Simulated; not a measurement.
Exchange energies: the exact (Fock) value of the Kohn-Sham orbitals and density-functional approximations, as 100 (|E| - |E exact|)/|E exact|, negative where the magnitude is too small. Species: Be3+ 1s1; Ca+ [Ar] 4s1; Mg2+ [Ne]; Fr76+ [Ne] 3s1. All-electron calculation, non-relativistic Kohn-Sham, exchange-only LDA, spin-polarised, spherical densities, point nucleus. Program: a radial shooting solver on a logarithmic mesh with Libxc functionals. Every spin shell is full or empty, so the densities are truly spherical. Functionals are evaluated on that one density, not self-consistently.

| functional | Be3+ | Ca+ | Mg2+ | Fr76+ |
|---|---|---|---|---|
| exact (hartree) | -1.23241 | -34.9950 | -15.5718 | -151.234 |
| LDA | -14.19 | -7.36 | -8.64 | -7.79 |
| B88 | -0.79 | +0.02 | +0.09 | -0.21 |
| PBEsol | -6.27 | -3.26 | -3.69 | -3.56 |
| RPBE | -0.32 | -0.03 | +0.18 | -0.27 |
| PW91 | -1.70 | -0.07 | -0.11 | -0.40 |
| WC | -3.96 | -1.42 | -1.70 | -1.74 |
| AM05 | -10.98 | -6.53 | -7.38 | -6.78 |
| SOGGA | -6.49 | -3.29 | -3.75 | -3.61 |
| G96 | -0.34 | +0.14 | +0.19 | +0.02 |
| EV93 | +3.81 | +0.86 | +1.76 | +0.76 |
| APBE | -0.46 | +0.57 | +0.69 | +0.24 |
| TPSS | +0.04 | +0.17 | +0.41 | -0.10 |
| SCAN | +0.05 | +0.29 | +0.40 | +0.19 |
| MS2 | +0.06 | 0.00 | +0.29 | -0.27 |
| Tao-Mo | +0.06 | -0.23 | +0.11 | -0.62 |

Timing: 4 timed runs behind this needed 0.08 to 0.2 s of wall time each, on one thread (processor not recorded).
